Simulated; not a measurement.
All-electron atom: Tl4+ in [Xe] 4f14 5d9. Calculated with a radial shooting solver on a logarithmic mesh with Libxc functionals: Dirac Kohn-Sham, PBE, spin-unpolarised, spherical densities, point nucleus; open shells fill j = l - 1/2 first.

Normalised radial functions P(r) = r R(r) (large component), r in bohr:

```
   r/bohr * 5s1/2 (the largest magnitude, 1.29, reaches the edge; | marks zero)
 0.002541                             |  *
 0.002911                             |   *
 0.003362                             |   *
 0.003852                             |   *
 0.004449                             |   *
 0.005097                             |    *
 0.005886                             |    *
 0.006744                             |    *
 0.007788                             |    *
 0.008995                             |   *
  0.01031                             |   *
   0.0119                             |   *
  0.01363                             |  *
  0.01575                             | *
  0.01804                             |*
  0.02083                            *|
  0.02387                           * |
  0.02757                         *   |
  0.03184                       *     |
  0.03648                      *      |
  0.04212                      *      |
  0.04826                      *      |
  0.05574                       *     |
  0.06386                         *   |
  0.07375                            *|
  0.08449                             | *
  0.09758                             |     *
   0.1127                             |        *
   0.1291                             |         *
   0.1491                             |         *
   0.1708                             |     *
   0.1973                             *
    0.226                       *     |
    0.261                 *           |
   0.2991              *              |
   0.3454               *             |
   0.3989                    *        |
    0.457                            *|
   0.5278                             |         *
   0.6046                             |                 *
   0.6983                             |                        *
      0.8                             |                          *
   0.9239                             |                        *
    1.059                             |                    *
    1.222                             |               *
    1.412                             |         *
    1.617                             |     *
    1.868                             |  *
     2.14                             |*
    2.472                             *
    2.832                             *
     3.27                             *
    3.747                             *
    4.327                             *
```

5s1/2: eigenvalue -176.47 eV, 4 radial nodes at r = 0.0191, 0.0769, 0.199, 0.460 bohr, <r> = 0.876 bohr, 90 % of the charge inside 1.25 bohr.

The calculation behind this needed 0.16 s (wall time) on one thread (processor not recorded).
